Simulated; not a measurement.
Basis-set series for C$_{2}$H$_{5}$AlF$_{2}$O, SMILES `CC[O][Al]([F])[F]`. The species carries charge 0 and has multiplicity 1. The structure was optimised at the PBE0-D4/def2-TZVP level. It is one conformer, not always the lowest.

```
functional       basis  functions  energy (Eh)  HOMO (eV)  LUMO (eV)
   PBE0-D4    def2-SVP        113   -595.92937      -8.47      -0.64
   PBE0-D4  def2-TZVPP        267   -596.45138      -8.59      -0.86
   ωB97M-V    def2-SVP        113   -596.27259     -10.85       0.99
   ωB97M-V  def2-TZVPP        267   -596.80557     -10.99       0.75
```

Task: Give the rows for def2-QZVPP. (An estimate is asked.)

Result: the program gave:
```
functional       basis  functions  energy (Eh)  HOMO (eV)  LUMO (eV)
   PBE0-D4  def2-QZVPP        505   -596.48053      -8.61      -1.01
   ωB97M-V  def2-QZVPP        505   -596.83302     -11.02       0.38
```

Positive LUMOs are unbound and depend on the basis.

Wall-clock times of runs on this molecule (11 atoms): PBE0-D4/def2-SVP single point, 1 s; PBE0-D4/def2-TZVP vibrational analysis, 2.4 min. They ran on 4 threads of Arm Neoverse V2. The hosts were shared with other jobs. The program was a development build.
